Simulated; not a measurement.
Coulomb parameter of the 5f shell of the curium ion Cm2+ in the model configuration [Rn] 5f7 7p1, as a second difference U = [E(n + 0.5) + E(n - 0.5) - 2 E(n)] / (0.5)^2 with all orbitals relaxed. "Bare": the charge of the atom changes with n. "Screened": the 7p shell takes up the change at fixed total charge, which measures U(5f,5f) + U(7p,7p) - 2 U(5f,7p). All-electron calculation, scalar-relativistic Kohn-Sham, r2SCAN, spin-unpolarised, spherical densities, finite nucleus; meta-GGA in the generalised Kohn-Sham scheme; Fermi nuclear charge, rms radius 5.8153 fm. Program: a radial shooting solver on a logarithmic mesh with Libxc functionals.

case              configuration  E - E(n) (eV)
start              [Rn] 5f7 7p1          0.000
bare +0.5        [Rn] 5f7.5 7p1        -10.177
bare -0.5        [Rn] 5f6.5 7p1         13.613
screened +0.5  [Rn] 5f7.5 7p0.5         -5.365
screened -0.5  [Rn] 5f6.5 7p1.5          6.691

U(bare) = 13.742 eV, U(screened by 7p) = 5.301 eV, against the Slater integral F0(5f,5f) = 20.635 eV with frozen orbitals.

Run times: 5 timed runs behind this took 0.21 to 0.23 s of wall time each (median 0.22 s), on one thread (processor not recorded).
